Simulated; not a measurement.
Reaction (formal exchange of groups at a C–C bond): `C=CCOC(C)=O` + `BBC` → `CBBC` + `C=CCOC=O`

Program: an electronic-structure code. Geometries: PBE0-D4/def2-TZVP. ΔE: electronic, gas phase. CCSD(T)/CBS adds triple-zeta CCSD(T) − MP2 to the extrapolated MP2 energy (def2 sets, frozen cores). Functionals use def2-TZVPP. Each species was taken in one conformer, which may not be the lowest.

`C=CCOC(C)=O`:

Cartesian coordinates in Å:
```
C 0.601 -2.535 -1.195
C 0.627 -1.543 -0.318
C 0.925 -0.132 -0.687
O -0.178 0.740 -0.393
C -0.274 1.165 0.876
C -1.459 2.064 1.049
O 0.497 0.854 1.744
H 0.407 -3.558 -0.891
H 0.781 -2.362 -2.252
H 0.447 -1.731 0.737
H 1.805 0.229 -0.150
H 1.085 -0.035 -1.761
H -2.373 1.515 0.812
H -1.496 2.424 2.074
H -1.396 2.904 0.356
```

`BBC`:

Z-matrix (Å, degrees):
```
C
B 1 1.564
H 1 1.091 2 116.3
H 1 1.100 2 106.4 3 120.0
H 1 1.095 2 111.4 3 -126.3
B 2 1.639 1 128.0 3 -9.5
H 2 1.210 1 116.2 3 172.3
H 6 1.201 2 122.0 1 93.1
H 6 1.201 2 122.4 1 -89.2
```

`CBBC`:

Z-matrix (Å, degrees):
```
C
B 1 1.564
H 1 1.091 2 116.3
H 1 1.094 2 112.7 3 127.7
H 1 1.101 2 105.2 3 -118.5
B 2 1.650 1 126.7 3 12.7
H 2 1.209 1 116.1 3 -168.7
C 6 1.564 2 126.7 1 85.4
H 6 1.209 2 117.1 1 -93.2
H 8 1.101 6 105.2 2 -105.8
H 8 1.094 6 112.8 2 140.4
H 8 1.091 6 116.3 2 12.7
```

`C=CCOC=O`:

Cartesian coordinates in Å:
```
C -0.804 2.095 -0.365
C -0.153 1.008 -0.750
C 0.369 -0.013 0.193
O -0.128 -1.298 -0.220
C 0.328 -2.336 0.474
O 1.094 -2.284 1.391
H -1.136 2.839 -1.079
H -1.024 2.283 0.681
H 0.050 0.834 -1.803
H 1.463 -0.049 0.181
H 0.054 0.184 1.221
H -0.112 -3.261 0.075
```

Q: Is it downhill or uphill in electronic energy at CCSD(T)/CBS, and by how much? (An estimate is asked.)

A: the program gave: Downhill: ΔE = -3.6 kcal/mol.

Q: What do these levels give: ωB97M-V, B2PLYP, r2SCAN, PBE0, HF/def2-QZVPP, CCSD/CBS(def2)? (Estimate.)

A: Computed: ωB97M-V -3.5, B2PLYP -4.1, r2SCAN -3.9, PBE0 -4.4, HF/def2-QZVPP -2.2, CCSD/CBS(def2) -3.5 kcal/mol.

Largest T1 diagnostic among the species: 0.014.

The D4 term adds +0.7 kcal/mol with B3LYP and +0.4 kcal/mol with PBE0; it sums over pairs of atoms, weighted by their polarisabilities, and B3LYP, whose exchange is more repulsive, gets the larger term. From PBE to PBE0 (25 % exact exchange), in def2-TZVPP and without D4, ΔE moves by +0.8 kcal/mol. In def2-TZVPP, CCSD(T) changes the Hartree–Fock value by −1.2 kcal/mol (the triples alone add −0.0 kcal/mol) and MP2 changes it by −1.6 kcal/mol.

B3LYP here is the variant with VWN-RPA as its local correlation; programs differ in this.

Wall times of runs on species here (9 to 15 atoms): PBE0-D4/def2-TZVPP single point (4 runs), 1.6 to 3.1 s each on 2 to 4 threads, plus one NVIDIA H100 GPU for one of the runs; wB97M-V/def2-TZVPP single point (4 runs), 5.5 to 14 s each on 2 to 4 threads, plus one NVIDIA H100 GPU for one of the runs; PBE0-D4/def2-TZVP relaxation (4 runs), 13 to 68 s each on 2 to 4 threads, plus one NVIDIA H100 GPU for one of the runs; PBE0-D4/def2-TZVP vibrational analysis (3 runs), 63 s to 2.8 min each on 2 to 4 threads. They ran on AMD EPYC 7R13 or Arm Neoverse V1 (where recorded). Some hosts and some GPUs were shared with other jobs. The program was a development build.
